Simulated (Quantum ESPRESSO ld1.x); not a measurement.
Results of a calculation; reference values are marked as such.
Species: the protactinium ion Pa66+. Configuration: [Ar] 3d7 (the NIST ground configuration). Code: ld1.x of Quantum ESPRESSO 7.5. Model: scalar-relativistic Kohn-Sham, LDA (Slater exchange, VWN5 correlation), spin-polarised, spherical densities, point nucleus; open shells are filled with parallel spins first.

Radial electron density D(r) = 4 pi r^2 rho(r):

```
   r/bohr * D(r) (the largest magnitude, 169, reaches the edge; | marks zero)
 0.001624 |           *
 0.001802 |             *
 0.002016 |               *
 0.002236 |                 *
 0.002482 |                   *
 0.002776 |                     *
  0.00308 |                        *
 0.003445 |                          *
 0.003822 |                             *
 0.004275 |                               *
 0.004744 |                                  *
 0.005306 |                                    *
 0.005888 |                                      *
 0.006586 |                                       *
 0.007307 |                                         *
 0.008173 |                                         *
 0.009069 |                                         *
  0.01006 |                                         *
  0.01126 |                                        *
  0.01249 |                                       *
  0.01397 |                                     *
   0.0155 |                                    *
  0.01734 |                                    *
  0.01924 |                                    *
  0.02152 |                                     *
  0.02388 |                                       *
  0.02671 |                                          *
  0.02963 |                                              *
  0.03288 |                                                  *
  0.03678 |                                                     *
  0.04081 |                                                      *
  0.04565 |                                                      *
  0.05065 |                                                   *
  0.05665 |                                               *
  0.06286 |                                          *
  0.07031 |                                      *
  0.07801 |                                   *
  0.08726 |                                   *
  0.09682 |                                    *
   0.1083 |                                      *
   0.1202 |                                        *
   0.1333 |                                       *
   0.1491 |                                   *
   0.1655 |                             *
   0.1851 |                     *
   0.2054 |              *
   0.2297 |       *
   0.2549 |   *
   0.2851 | *
   0.3164 |*
   0.3539 *
   0.3926 *
   0.4392 *
   0.4873 *
```

D(r) has 3 maxima, at r = 0.00871, 0.0421, 0.123 bohr, and minima at 0.0179, 0.0845 bohr, inside which lie 1.86, 11.10 electrons.

Cost: the run behind this took 0.66 s on one thread (processor not recorded).
